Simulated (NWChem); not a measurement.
Molecule: C$_{2}$H$_{7}$FOSi; SMILES OC[C@H](F)[SiH3]

```xyz
12

O      0.6861     1.8443    -0.1085
C     -0.5454     1.2638     0.2235
C     -0.5600    -0.1231    -0.3928
F     -1.6863    -0.7871     0.0666
Si     1.0056    -1.1354     0.0526
H      0.7746     2.6824     0.3543
H     -0.6793     1.1461     1.3171
H     -1.4065     1.8518    -0.1526
H     -0.6366    -0.0384    -1.4926
H      1.2889    -0.9834     1.5117
H      0.7146    -2.5709    -0.2400
H      2.1861    -0.7077    -0.7503
```
Atoms are numbered in this order, from 1.

All runs: NWChem. Pople sets run with spherical d functions. The geometry was optimised at PBE0/def2-SVP. No frequency run checked for a minimum. Level B3LYP/6-31G*: energy and gradient on several grids; changes count from the extra-fine grid, which is no exact limit either.

Task: Which is the coarsest grid (xfine; fine; xcoarse; medium; coarse) from which on the energy stays within 500 μHa and each gradient component within 500 μHa/bohr of xfine?

Result: coarse.
| grid | size of the energy change (μHa) | largest change of a gradient component (μHa/bohr) | time, medium = 1 (rough) |
|---|---|---|---|
| xcoarse | 4000 | 2000 | about 1 |
| coarse | 40 | 300 | about 1 |
| medium | < 10 | < 30 | about 1 |
| fine | < 10 | < 30 | about 1 |
| xfine | < 10 | < 30 | 2 |
